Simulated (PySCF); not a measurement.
Compound: C₉H₁₂N₂.
Atom-mapped SMILES: `[CH:1]#[C:2][c:3]1[cH:4][c:5]([CH2:6][CH2:7][CH3:8])[n:9][n:10]1[CH3:11]` (hydrogens: H12 on C1; H13 on C4; H14, H15 on C6; H16, H17 on C7; H18, H19, H20 on C8; H21, H22, H23 on C11)

Cartesian coordinates in Å at the PBE0-D3(BJ)/def2-SVP level; atoms count from 1:
```
atom  x, y, z in Å
C1     3.9079    0.8073   -1.7323
C2     2.8824    0.6488   -1.1025
C3     1.6923    0.4472   -0.3636
C4     0.5761    1.2552   -0.1722
C5    -0.2707    0.5067    0.6718
C6    -1.6312    0.8665    1.1744
C7    -2.7200    0.7809    0.1008
C8    -2.9340   -0.6261   -0.4323
N9     0.2852   -0.6681    0.9666
N10    1.4562   -0.6962    0.3447
C11    2.3305   -1.8327    0.4721
H12    4.8131    0.9552   -2.2918
H13    0.4150    2.2458   -0.5895
H14   -1.8731    0.1869    2.0068
H15   -1.6061    1.8875    1.5889
H16   -3.6623    1.1687    0.5237
H17   -2.4593    1.4590   -0.7306
H18   -2.0036   -1.0401   -0.8510
H19   -3.6990   -0.6446   -1.2233
H20   -3.2610   -1.3084    0.3686
H21    2.5859   -2.2394   -0.5171
H22    1.7931   -2.5884    1.0553
H23    3.2607   -1.5585    0.9919
```

Computed at PBE0/pcSseg-1 (PySCF, non-relativistic), with Q(14N) = 0.02044 b: N9, 14N (I = 1): χzz = -4.777 MHz, η = 0.607; N10, 14N (I = 1): χzz = -3.540 MHz, η = 0.303.

(1) Find the zero-field quadrupole resonance frequencies of 14N at N9.

(2) Where would the pure quadrupole (NQR) lines of 14N at N10 fall for the rigid, isolated species?

Answers

(1) From ν± = (3/4)|χ|(1 ± η/3) and ν0 = |χ|η/2: ν+ 4.308 MHz, ν− 2.858 MHz, ν0 1.450 MHz (pyridine-type nitrogen).

(2) From ν± = (3/4)|χ|(1 ± η/3) and ν0 = |χ|η/2: ν+ 2.924 MHz, ν− 2.387 MHz, ν0 0.537 MHz (pyrrole-type nitrogen).

In a crystal, neighbours and librations shift these lines. With a basis this small, the couplings can be 20 % off.

One conformer stands for the species.

Run time: the PBE0/pcSseg-1 NMR shielding run behind this (23 atoms in its input) took 62 s of wall time on 2 threads of Intel Xeon Platinum 8259CL, with a peak memory of 1.9 GiB. The host was shared with other jobs.
